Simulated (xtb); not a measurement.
The aim was a calculation of C6H13O, charge -1, singlet, at a GFN2-xTB geometry (a state made from the parent by changing its charge) with GFN2-xTB with ALPB(water) run with xtb.

The xtb input:
```
$ xtb mol.xyz --gfn 2 --chrg -1 --uhf 0 --alpb water --json

# file mol.xyz
20

C    -1.66240761    0.91612815   -1.03919234
C    -1.21164689    0.73611665    0.40784467
C    -1.72948935   -0.59352241    0.94845435
C     0.31484495    0.75695069    0.52320875
C     1.07246682   -0.28243714   -0.41446701
C     2.59080351   -0.14892106   -0.00569750
O     0.62749539   -1.51180185   -0.40262996
H    -1.31313753    0.06666708   -1.61726338
H    -1.24454271    1.82816987   -1.46573938
H    -2.75141336    0.96843290   -1.10434558
H    -1.27378163    0.86170389    0.49722580
H    -1.09267979   -1.36077467    0.49048264
H    -2.77827972   -0.75328923    0.69340865
H    -1.62169504   -0.64051895    2.03214957
H     0.57966852    0.53037313    1.56095642
H     0.68642087    1.76348990    0.29181567
H     1.03649173    0.20477947   -1.45866090
H     2.93693058    0.88599766   -0.06547992
H     2.72732463   -0.51426828    1.01159682
H     3.19339871   -0.76389844   -0.67250524
```

Output, abridged:

```
   ID    Z sym.   atoms
    1    6 C      1-6
    2    8 O      7
    3    1 H      8-20

           -------------------------------------------------
          |                Calculation Setup                |
           -------------------------------------------------

           -------------------------------------------------
          |                 G F N 2 - x T B                 |
           -------------------------------------------------

      * Solvation model:               ALPB
        Solvent                        water
        Parameter file                 internal GFN2-xTB/ALPB
        Dielectric constant                8.0200E+01
        Reference state                gsolv [1 M gas/solution]
        Free energy shift                  1.0808E-03 Eh       6.7819E-01 kcal/mol
        Temperature                        2.9815E+02 K
        Density                            1.0000E+00 kg/L
        Solvent mass                       1.8000E+01 g/mol
        Interaction kernel             P16
        Born radius scaling (c1)           1.4744E+00
        Born radii integrator          GBOBC
        Born offset                        0.0000E+00 a0       0.0000E+00 AA
        H-bond correction              true
        Ion screening                  false
        Surface tension                    1.0000E-05 Eh       1.5569E+01 dyn/cm
        Grid points                               230 per atom

          ...................................................
          :                      SETUP                      :
          :.................................................:
          :  # basis functions                  41          :
          :  # atomic orbitals                  41          :
          :  # shells                           27          :
          :  # electrons                        44          :
          :  max. iterations                   250          :
          :  Hamiltonian                  GFN2-xTB          :
          :  restarted?                      false          :
          :  GBSA solvation                   true          :
          :  PC potential                    false          :
          :  electronic temp.          300.0000000     K    :
          :  accuracy                    1.0000000          :
          :  -> integral cutoff          0.2500000E+02      :
          :  -> integral neglect         0.1000000E-07      :
          :  -> SCF convergence          0.1000000E-05 Eh   :
[...]
         :: total energy             -12.654094911322 Eh    ::
[...]
     #   Z sym  total        # sym  WBO       # sym  WBO       # sym  WBO
 ---------------------------------------------------------------------------
     1   6 C    3.998 --     8 H    0.987     9 H    0.986    10 H    0.985
                             2 C    0.979
     2   6 C    3.793 --     1 C    0.979     3 C    0.978     4 C    0.973
                            11 H    0.837
     3   6 C    3.993 --    13 H    0.987    14 H    0.986     2 C    0.978
                            12 H    0.965
     4   6 C    3.990 --    16 H    0.979    15 H    0.978     2 C    0.973
                             5 C    0.929
     5   6 C    3.974 --     7 O    1.181     6 C    0.937     4 C    0.929
                            17 H    0.907
     6   6 C    3.987 --    19 H    0.991    20 H    0.991    18 H    0.991
                             5 C    0.937
     7   8 O    1.413 --     5 C    1.181
     8   1 H    1.000 --     1 C    0.987
     9   1 H    1.000 --     1 C    0.986
    10   1 H    0.999 --     1 C    0.985
    11   1 H    0.917 --     2 C    0.837
    12   1 H    0.998 --     3 C    0.965
    13   1 H    1.000 --     3 C    0.987
    14   1 H    1.000 --     3 C    0.986
    15   1 H    1.000 --     4 C    0.978
    16   1 H    1.000 --     4 C    0.979
    17   1 H    0.979 --     5 C    0.907
    18   1 H    1.000 --     6 C    0.991
    19   1 H    1.000 --     6 C    0.991
    20   1 H    1.000 --     6 C    0.991
 ---------------------------------------------------------------------------

Topologies differ in total number of bonds
Writing topology from bond orders to xtbtopo.mol

molecular dipole:
                 x           y           z       tot (Debye)
 q only:       -1.532       2.199       0.853
   full:       -1.183       2.285       0.700       6.779
molecular quadrupole (traceless):
                xx          xy          yy          xz          yz          zz
 q only:        0.564       3.298      -4.069       1.841      -2.324       3.505
  q+dip:        1.387       4.276      -6.185       2.308      -3.258       4.798
   full:        1.491       4.586      -6.052       2.428      -3.387       4.560

           -------------------------------------------------
          | TOTAL ENERGY              -12.654094911322 Eh   |
          | GRADIENT NORM              72.160586322781 Eh/α |
          | HOMO-LUMO GAP               9.070036412340 eV   |
           -------------------------------------------------

normal termination of xtb
```

Task: What went wrong, and how is it mended?

Result: Atom 11 was placed far too close to atom 2. The run ends without an error, but with the wrong result: -12.65409 Eh against -23.80759 Eh for the correct input (11.15 Eh). Signs: gap 9.07 eV in place of 10.03 eV; gradient norm 72.161 Eh/bohr in place of 0.037 Eh/bohr. Mend: move it back to a bonding distance.
```diff
-H    -1.27378163    0.86170389    0.49722580
+H     -1.62587852     1.57336493     1.00371888
```
